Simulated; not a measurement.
CH₄AlClSi (`Cl[SiH]1[CH2][AlH]1`). The species carries charge 0 and has multiplicity 1.

Z-matrix (Å, degrees):
```
Si
C 1 1.898
Al 1 2.329 2 53.9
Cl 1 2.074 2 110.6 3 103.5
H 1 1.487 2 119.1 3 -132.4
H 2 1.105 1 105.8 3 100.5
H 2 1.089 1 124.0 3 -132.5
H 3 1.580 1 164.4 2 162.8
```

Q: List the harmonic frequencies (cm⁻¹, unscaled) at PBE0-D4/def2-TZVP. (Best estimate.)

A: The calculation gave: 85, 173, 304, 374, 419, 438, 536, 564, 636, 705, 779, 814, 853, 1328, 1939, 2197, 2988, 3148.

Q: Is this a minimum?

A: Yes, all 18 modes are real.

Q: Give the ideal-gas thermochemistry at 298.15 K and 1 bar (rigid rotor, harmonic oscillator; point group C1, symmetry number 1).

A: Zero-point energy 109.3 kJ/mol; H(298) − E = 128.6 kJ/mol; entropy 333.1 J/(mol·K), of which translation 167.1, rotation 112.7, vibration 53.4; G(298) − E = 29.2 kJ/mol. Modes under 100 cm⁻¹ are hindered rotations or soft bends, so the harmonic entropy is rough.

Q: And at 400, 500, 600, 800 and 1000 K?

A: 
```tsv
T (K)	H − E (kJ/mol)	S (J/mol/K)	G − E (kJ/mol)
400	139.6	364.8	-6.3
500	151.7	391.8	-44.2
600	164.7	415.6	-84.6
800	192.8	455.9	-171.9
1000	222.9	489.4	-266.5
```

Q: Rotational constants (cm⁻¹)?

A: 0.2427, 0.06488, 0.06016.

Wall-clock times of runs on this molecule (8 atoms): PBE0-D4/def2-TZVP relaxation, 57 s; PBE0-D4/def2-TZVP vibrational analysis, 2.4 min. They ran on 2 threads of Arm Neoverse V1. The hosts were shared with other jobs. The program was a development build.
